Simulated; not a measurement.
Values are calculated unless marked as measured or tabulated.
Neutral moscovium, 115 electrons, occupied as [Rn] 5f14 6d10 7s2 7p3 (a chosen configuration; the ground configuration is not known). Level of theory: scalar-relativistic Kohn-Sham, PBE, spin-unpolarised, spherical densities, point nucleus (a radial shooting solver on a logarithmic mesh with Libxc functionals).

Local quantities along the radius. ELF = 1/(1 + alpha^2) is the electron localisation function; alpha = (tau - tau_W)/tau_unif compares the Pauli kinetic energy density with that of the uniform gas. tau is taken from the large components.

r (bohr)	ELF	alpha
0.0007058	1.000	0.01193
0.0009797	1.000	0.01623
0.001349	0.999	0.02292
0.001858	0.999	0.03431
0.002559	0.997	0.05548
0.003524	0.990	0.09910
0.004892	0.960	0.2031
0.006736	0.828	0.4554
0.009277	0.504	0.9921
0.01278	0.329	1.427
0.01774	0.498	1.004
0.02442	0.732	0.6045
0.03363	0.711	0.6378
0.04632	0.408	1.204
0.06379	0.440	1.127
0.08855	0.693	0.6660
0.1219	0.455	1.095
0.1679	0.454	1.098
0.2313	0.697	0.6587
0.321	0.337	1.403
0.4421	0.557	0.8925
0.6088	0.585	0.8428
0.8384	0.435	1.139
1.155	0.559	0.8889
1.603	0.515	0.9708
2.207	0.422	1.170
3.04	0.366	1.315
4.186	0.334	1.413
5.811	0.150	2.380
8.003	0.016	7.817
11.02	0.000	55.18

On this mesh the ELF has minima near r = 0.013, 0.054, 0.14, 0.38, 0.84 bohr, which separate the shells, and maxima near 0.029 (0.76), 0.089 (0.69), 0.23 (0.70), 0.52 (0.65), 1.2 (0.56).

The calculation behind this took 0.22 s (wall time) on one thread of Arm Neoverse V2. The host was shared with other jobs.
